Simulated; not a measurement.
The gradient vanishes at this geometry of Sb2H2 (point group C2v).

```xyz
4

Sb    -0.1236    -0.1608    -1.4657
Sb    -0.1236    -0.1608     1.4657
H      1.0433    -0.5462     0.0000
H     -0.7961     0.8677     0.0000
```
Charge 0, spin multiplicity 1.

Problem. A frequency calculation with PBE/def2-TZVP with def2 ECPs, restricted follows. What does it show?

Solution. First-order saddle, 420i cm⁻¹. Vibrational wavenumbers (cm⁻¹): 420i, 145, 417, 861, 1275, 1438. The lowest imaginary mode moves mainly H4, H3. Stepping along it and relaxing lowers the energy by 47.4 kcal/mol: the atoms rearrange to a network that is a trans-bent chain H–Sb–Sb–H, and the point group is then C2h (minimum). Spin–orbit coupling is left out, which matters for heavy atoms.
